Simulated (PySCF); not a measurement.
`OCc1ccccc1`: ΔSCF against reference XPS values

What was measured (core binding energies): C 1s of C2 292.15 eV [1]; O 1s of O1 538.56 eV [1]. Sources and the comparison follow the method.

C7H8O.
Numbering: `[OH:1][CH2:2][c:3]1[cH:4][cH:5][cH:6][cH:7][cH:8]1`

Structure used (PBE0-D3(BJ)/def2-TZVP), in Å, numbered top down from 1:
```xyz
16
C7H8O angstrom
O     -2.617   -1.001   -0.653
C     -2.027   -0.175    0.326
C     -0.539   -0.015    0.167
C      0.245   -1.084   -0.257
C      1.618   -0.942   -0.383
C      2.226    0.268   -0.080
C      1.452    1.338    0.343
C      0.078    1.196    0.461
H     -2.386   -0.648   -1.517
H     -2.498    0.817    0.349
H     -2.250   -0.655    1.283
H     -0.234   -2.027   -0.494
H      2.218   -1.782   -0.716
H      3.300    0.378   -0.179
H      1.919    2.288    0.574
H     -0.527    2.038    0.781
```

Method used: delta-SCF UKS SCAN, pcX-3 on the ionised atom, pcseg-2 elsewhere, spin-free X2C in PySCF 2.14.0. These are vertical core ionisation energies against the vacuum level, from separate self-consistent calculations with and without the core hole.

| atom | environment | level | this calculation (eV) | reference (eV) | difference (eV) | source |
| --- | --- | --- | --- | --- | --- | --- |
| C2 | carbinol carbon (C–OH) | C 1s | 292.07 | 292.15 | -0.08 | [1] |
| O1 | alcohol oxygen | O 1s | 538.57 | 538.56 | +0.01 | [1] |

[1] measured, gas; Abu-samha, Wang, Carroll, Saethre, Boerve, Phys. Chem. Chem. Phys. 2026 (oxygen 1s photoelectron spectroscopy of gaseous alcohols) Note: vertical.

**Question.** How far is it from the measured entries?

**Answer.** Over the 2 different measured values (2 distinct lines) the mean signed difference is -0.03 eV, the mean unsigned one 0.05 eV and the largest 0.08 eV. The calculation is vertical and has no vibrational structure, and measured positions depend on the energy calibration.

**Question.** What does the calculation give for the levels without a reference value here?

**Answer.** C3 C 1s 290.19 eV; C4/C8 C 1s 289.99 eV; C5/C7 C 1s 290.12 eV; C6 C 1s 290.06 eV.

The listed C 1s values span 2.08 eV, from C4/C8 (bonded to 2 C (aromatic in the SMILES) and H) to C2 (bonded to O, C and 2 H). The widest gap between neighbouring values is 1.88 eV, between 290.19 and 292.07 eV. Summing the Pauling electronegativity differences to the bonded atoms, each weighted by its formal bond order, gives -0.35 for the lowest site and +0.19 for the highest; no listed site has a larger sum than the highest.

Topologically equivalent atoms share the value of their first member; where this conformer doesn't relate them by symmetry, their own values could differ. Geometry: PBE0-D3(BJ)/def2-TZVP, one conformer, isolated molecule.

On 2 threads, Intel Xeon at 2.50 GHz (x86_64), no GPU, shared host, this took 9.8 min wall, 17 min CPU and 2.4 GiB of memory at its peak.
